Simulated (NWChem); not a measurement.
```
          SMILES    formula  geometry optimised at
-  -------------  ---------  ---------------------
A    C#CB(Cl)C#C    C4H2BCl    PBE-D3(BJ)/def2-SVP
B    C/C(Cl)=C\F    C3H4ClF          PBE0/def2-SVP
C    N[SiH]1OCO1   CH5NO2Si    PBE-D3(BJ)/def2-SVP
D  CO[Si@H](O)Cl  CH5ClO2Si    PBE-D3(BJ)/def2-SVP
```

Question: Rank by dipole moment, lowest first, as NWChem gives it at BLYP/def2-SVP. Flexible species stand in one conformer each, which need not be the lowest.

Answer: B (0.41 D), A (1.42 D), D (1.69 D), C (2.14 D)
